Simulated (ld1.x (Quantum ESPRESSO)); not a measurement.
# Configuration tests for S (TM)

```
Element                 : sulfur
Generator               : ld1.x (Quantum ESPRESSO) 7.5
Type                    : norm-conserving Troullier–Martins (Kleinman–Bylander form)
Functional              : revPBE
Relativity              : scalar-relativistic
Frozen core             : [He]
Valence charge          : 14
Reference configuration : 2s2 2p6 3s2 3p3.5 (charge +0.5)
Partial waves           : 2s (bound): rc 0.55 bohr; 2p (bound): rc 0.85 bohr; 3d channel at -0.15 Ry: rc 0.90 bohr
Local potential         : all-electron potential smoothed inside 0.65 bohr (lloc = -1)
Core correction         : a·sin(br)/r model core inside 0.30 bohr
```

Occupied shells without a wave of their own: 3p, 3s. They enter only through the test configuration that unscreens the potential, and ld1.x also counts them in the model core charge.

Energies are relative to the spin-unpolarised reference configuration 2s2 2p6 3s2 3p3.5; without spin polarisation the order of configurations can differ from experiment.

ld1.x takes every shell without a wave as core, so the model core holds the 3p, 3s electrons as well and exchange and correlation see them twice. This cancels in the reference configuration, but the file is broken for other ones, and its errors say nothing about a proper core correction.

```tsv
valence configuration	charge	ΔE all-electron (eV)	error AE − PS (meV)
2s2 2p6 3s2 3p4	0	-4.646	-207
2s2 2p6 3s2 3p3	+1	7.097	+205
2s2 2p6 3s2 3p2	+2	29.359	+571
2s2 2p5 3s2 3p4	+1	168.976	-268
2s2 2p6 3s2 3p0	+4	110.120	+807
2s2 2p6 3s1 3p5	0	5.669	-519
2s2 2p6 3s2 3p4.3	-0.3	-6.345	-328
```

The potential misses its own reference levels by up to 0.4 eV.

Time and hardware: the run behind this took 1.3 s of wall time on one thread (processor not recorded).
